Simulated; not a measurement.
The gradient vanishes at this geometry of Si(Me)2(OMe)2.

```xyz
19

C     -0.9215    -2.1245     0.8213
O     -0.4610    -0.8253     1.1087
Si    -0.2308     0.4064    -0.0018
C     -1.7645     0.7099    -1.0304
C      0.2924     1.8846     1.0197
O      0.9486    -0.0347    -1.1053
C      2.2991    -0.3037    -0.8113
H     -0.8276    -2.7453     1.7278
H     -0.3378    -2.6073     0.0149
H     -1.9863    -2.1294     0.5185
H     -2.0123    -0.1700    -1.6462
H     -1.6123     1.5601    -1.7154
H     -2.6332     0.9376    -0.3909
H      0.5454     2.7429     0.3758
H      1.1725     1.6493     1.6402
H     -0.5178     2.1947     1.6999
H      2.8472     0.6090    -0.5077
H      2.4113    -1.0508    -0.0031
H      2.7884    -0.7038    -1.7148
```
Charge 0, spin multiplicity 1.

### Question
A frequency calculation with B3LYP (VWN5)/def2-SVP, restricted follows. What does it show?

### Answer
Minimum. Harmonic wavenumbers (cm⁻¹): 64, 80, 81, 93, 126, 138, 140, 156, 197, 243, 243, 362 (the lowest ones).
